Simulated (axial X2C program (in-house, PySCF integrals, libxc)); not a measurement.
**Spin–orbit effects down a group: molecules with F, HF**

Computed with an in-house relativistic program for diatomic molecules, spin-free (one-electron X2C) or two-component (2c: spin–orbit coupling with atomic mean-field Coulomb and Gaunt terms, which also bring small scalar terms), in Dyall basis sets with cores contracted in-house; open shells are unrestricted.

Basis sets: Cr dyall-cv3z, F dyall-av3z, F dyall-v3z, Sg dyall-v3z, W dyall-cv3z.

```csv
molecule,spin-free state,Re (Å),ωe (cm⁻¹),De (eV),2c state,Re 2c (Å),ωe 2c (cm⁻¹),De 2c (eV)
CrF,"M_S = 5/2, Λ = 0",1.812,672.8,3.48,Ω = 5/2,1.812,672.5,3.46
WF,"M_S = 5/2, Λ = 0",1.912,626.6,n/a,Ω = 5/2,1.911,626.3,n/a
SgF,"M_S = 3/2, Λ = 1",1.910,654.6,3.22,Ω = 1/2,1.917,617.7,n/a
```

Work out the shifts from the spin-free to the two-component result.



| molecule | 2c state | ΔRe (Å) | Δωe (cm⁻¹) | ΔDe (eV) |
| --- | --- | --- | --- | --- |
| CrF | Ω = 5/2 | 0.000 | -0.3 | -0.02 |
| WF | Ω = 5/2 | -0.001 | -0.3 | n/a |
| SgF | Ω = 1/2 | other state | other state | n/a |

Shifts of one unit in the last digit are rounding.

Each entry is the lowest single determinant of a limited PBE0 search at one distance. De goes to single-determinant-based atoms at the same level (for ions the charge split of lowest energy) and is withheld (n/a) where an atom does not fit its ground term or J level. Main or longest-lived isotopes. One determinant is a doubtful description, or other states lie close, for CrF, WF, SgF; these need not be ground states, and all values refer to the states named. With several unpaired electrons the Ω given is that of one determinant, not necessarily of the lowest component. The lowest determinant changes configuration between the Hamiltonians for SgF, so two states are compared there.

Run times: 6 timed runs behind this (inputs of 2 atoms) needed 2.5 to 32 s of wall time each (median 5.8 s), on one thread of various Arm Neoverse processors. The hosts were shared, so the times are rough.
